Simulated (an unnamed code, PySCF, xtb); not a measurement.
Energy difference 2 R1 → P1, each structure at its B3LYP-D3(BJ)/def2-SVP stationary point, reached from a drawn start (curvature not checked).
R1, O4Ru (SMILES [O]=[Ru](=[O])(=[O])=[O]) (charge 0, multiplicity 1):
```xyz
5

Ru     0.0000     0.0000     0.0000
O      0.9691     0.9691     0.9691
O      0.9691    -0.9691    -0.9691
O     -0.9691     0.9691    -0.9691
O     -0.9691    -0.9691     0.9691
```
P1, O8Ru2 (SMILES [O]=[Ru](=[O])(=[O])=[O].[O]=[Ru](=[O])(=[O])=[O]) (charge 0, multiplicity 1):
```xyz
10

Ru    -2.118     0.000     0.000
O     -1.152     0.971     0.971
O     -1.152    -0.971    -0.971
O     -3.088     0.968    -0.968
O     -3.088    -0.968     0.968
Ru     2.118     0.000     0.000
O      3.088    -0.968    -0.968
O      3.088     0.968     0.968
O      1.152    -0.971     0.971
O      1.152     0.971    -0.971
```

| level | reaction energy (kJ/mol) |
|---|---|
| GFN1-xTB | -11.1 |
| GFN2-xTB | -17.1 |
| HF/def2-SVPD | 3.1 |
| HF/def2-TZVPPD | 8.4 |
| HF/def2-QZVPPD | 9.1 |
| SVWN5/def2-TZVPPD | -16.0 |
| PBE/def2-TZVPPD | 0.7 |
| PBE-D3(BJ)/def2-TZVPPD | -10.3 |
| PBE-D4/def2-TZVPPD | -11.6 |
| BLYP/def2-TZVPPD | 8.2 |
| BLYP-D3(BJ)/def2-TZVPPD | -16.2 |
| BLYP-D4/def2-TZVPPD | -15.7 |
| r2SCAN/def2-TZVPPD | -8.2 |
| r2SCAN-D3(BJ)/def2-TZVPPD | -12.4 |
| r2SCAN-D4/def2-TZVPPD | -12.2 |
| B3LYP/def2-TZVPPD | 4.4 |
| B3LYP-D3(BJ)/def2-TZVPPD | -16.0 |
| B3LYP-D4/def2-TZVPPD | -15.0 |
| PBE0/def2-TZVPPD | 0.3 |
| PBE0-D3(BJ)/def2-TZVPPD | -10.9 |
| PBE0-D4/def2-TZVPPD | -11.0 |
| M06-2X/def2-TZVPPD | -11.5 |
| wB97X-V/def2-TZVPPD | -10.5 |
| wB97M-V/def2-TZVPPD | -11.1 |
| MP2/def2-SVPD | -37.5 |
| MP2/def2-TZVPPD | -24.0 |
| MP2/def2-QZVPPD | -24.0 |
| MP2/CBS(def2-TZVPPD, def2-QZVPPD) | -24.6 |
| SCS-MP2/def2-SVPD | -29.9 |
| SCS-MP2/def2-TZVPPD | -17.1 |
| SCS-MP2/def2-QZVPPD | -16.9 |
| CCSD/def2-SVPD | -23.6 |
| CCSD(T)/def2-SVPD | -29.6 |
| MP2/CBS(def2-TZVPPD, def2-QZVPPD) + ΔCCSD(T)/def2-SVPD | -16.6 |

P less R. No zero-point or thermal terms; no spin–orbit coupling. One arrangement of each flexible species, with no search for the lowest. No counterpoise correction.

Frozen-core correlation throughout. CBS: X⁻³ extrapolation of the correlation energy, Hartree–Fock from the larger set.

Programs: the unnamed code with Gaussian orbitals; PySCF for M06-2X and the D3/D4 terms; xtb for the GFN methods. No computed number here is a measurement. Elements past Kr take the def2 small-core potentials, without spin–orbit coupling.
